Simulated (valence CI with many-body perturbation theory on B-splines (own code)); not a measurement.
Questions on Bk²⁴⁺

Level of theory: valence CI with perturbative core correlation (CI+MBPT): five valence electrons over a frozen Dirac-Fock core [Xe] 4f14, a basis of 7 s, 7 p, 8 d, 6 f, 4 g, 1 h functions for each j, with the one-electron correlation potential Σ1, the two-electron term Σ2, the three-electron term Σ3, Breit, model QED; selected CI, second order for the rest (own B-spline code, finite nucleus).

No measured levels were compared; by estimate terms of the open shell hold to 2 to 4 % of their energy, and close levels can change places. Only levels of the ground parity were solved; by the run's estimate the other parity begins above the list, which can be wrong where configurations are misplaced.

Levels are named by their leading jj configuration (3d3/2^4 stands for four electrons in 3d with j = 3/2), which in mixed levels can hold well under half, so a name can repeat and another be missing.

Rates and lifetimes use the calculated energies. Strong lines usually hold to 10 to 20 %, long lifetimes can be off by a factor of two.

(1) What is the ground level?

(2) How well does LS coupling describe the low levels?

(3) What is the ionisation energy?

Answers

(1) (5d3/2^4 5d5/2) J=5/2, composition 26 % 5d5 4P + 24 % 5d5 2D + 17 % 5d5 2F, g = 1.309.

(2) Among the lowest 20 levels the leading LS term, summed over configurations, holds 48 % on average. For single configurations the figures are 48 % in LS and 96 % in jj coupling. Terms mix most in the J = 5/2 level at 0 cm⁻¹, where the leading one holds 26 %.

(3) 653.31 eV; NIST lists 652 ± 4 eV (theoretical).

The run behind this took 4.3 min (wall time) on one thread of AMD EPYC 9R45 (Zen 5). The host was shared, so the time is rough.
